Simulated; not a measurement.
Values are calculated unless marked as measured or tabulated.
Ce3+, configuration [Kr] 4d10 4f1 5p6 5f2 (not the ground configuration).

Level of theory: scalar-relativistic Kohn-Sham, PW91, spin-unpolarised, spherical densities, finite nucleus; Fermi nuclear charge, rms radius 4.8771 fm (a radial shooting solver on a logarithmic mesh with Libxc functionals).

Energy parts (Ry):
| part | energy |
|---|---|
| total | -17711.0250 |
| kinetic | 18770.1704 |
| electron-nucleus | -42743.9072 |
| Hartree | 6680.5354 |
| exchange-correlation | -417.8236 |

Orbitals (lengths in bohr, moments of r in powers of bohr; r(max) is where P^2 peaks; r(90%) holds 90 % of the orbital's charge):
[
 {"orbital": "1s", "occ.": "2", "eigenvalue (Ry)": "-2962.883", "<r>": "0.02457", "r(90%)": "0.0443", "r(max)": "0.01574"},
 {"orbital": "2s", "occ.": "2", "eigenvalue (Ry)": "-476.9268", "<r>": "0.1052", "r(90%)": "0.163", "r(max)": "0.08907"},
 {"orbital": "2p", "occ.": "6", "eigenvalue (Ry)": "-427.5069", "<r>": "0.09235", "r(90%)": "0.150", "r(max)": "0.07167"},
 {"orbital": "3s", "occ.": "2", "eigenvalue (Ry)": "-104.9986", "<r>": "0.2786", "r(90%)": "0.409", "r(max)": "0.2546"},
 {"orbital": "3p", "occ.": "6", "eigenvalue (Ry)": "-89.27742", "<r>": "0.2767", "r(90%)": "0.414", "r(max)": "0.2492"},
 {"orbital": "3d", "occ.": "10", "eigenvalue (Ry)": "-66.93220", "<r>": "0.2535", "r(90%)": "0.396", "r(max)": "0.2052"},
 {"orbital": "4s", "occ.": "2", "eigenvalue (Ry)": "-23.55943", "<r>": "0.6369", "r(90%)": "0.914", "r(max)": "0.5929"},
 {"orbital": "4p", "occ.": "6", "eigenvalue (Ry)": "-18.42278", "<r>": "0.6740", "r(90%)": "0.979", "r(max)": "0.6189"},
 {"orbital": "4d", "occ.": "10", "eigenvalue (Ry)": "-11.02031", "<r>": "0.7412", "r(90%)": "1.11", "r(max)": "0.6516"},
 {"orbital": "4f", "occ.": "1", "eigenvalue (Ry)": "-3.19123", "<r>": "0.9838", "r(90%)": "1.63", "r(max)": "0.6977"},
 {"orbital": "5s", "occ.": "0", "eigenvalue (Ry)": "-5.60086", "<r>": "1.456", "r(90%)": "2.07", "r(max)": "1.345"},
 {"orbital": "5p", "occ.": "6", "eigenvalue (Ry)": "-4.20840", "<r>": "1.633", "r(90%)": "2.34", "r(max)": "1.491"},
 {"orbital": "5d", "occ.": "0", "eigenvalue (Ry)": "-2.36841", "<r>": "2.097", "r(90%)": "3.07", "r(max)": "1.850"},
 {"orbital": "5f", "occ.": "2", "eigenvalue (Ry)": "-0.97449", "<r>": "3.797", "r(90%)": "5.61", "r(max)": "3.413"},
 {"orbital": "6p", "occ.": "0", "eigenvalue (Ry)": "-1.51579", "<r>": "3.597", "r(90%)": "5.04", "r(max)": "3.417"},
 {"orbital": "6f", "occ.": "0", "eigenvalue (Ry)": "-0.53632", "<r>": "7.131", "r(90%)": "10.1", "r(max)": "7.439"}
]

The highest occupied level is 5f at -13.259 eV. The configuration is held as typed, so some empty levels lie below it. Summed over all electrons, <r^2> = 63.93 bohr^2, which gives a Langevin (diamagnetic) susceptibility term of -50.6 x 10^-6 cm^3/mol.

Cost: the run behind this took 0.12 s of wall time on one thread (processor not recorded).
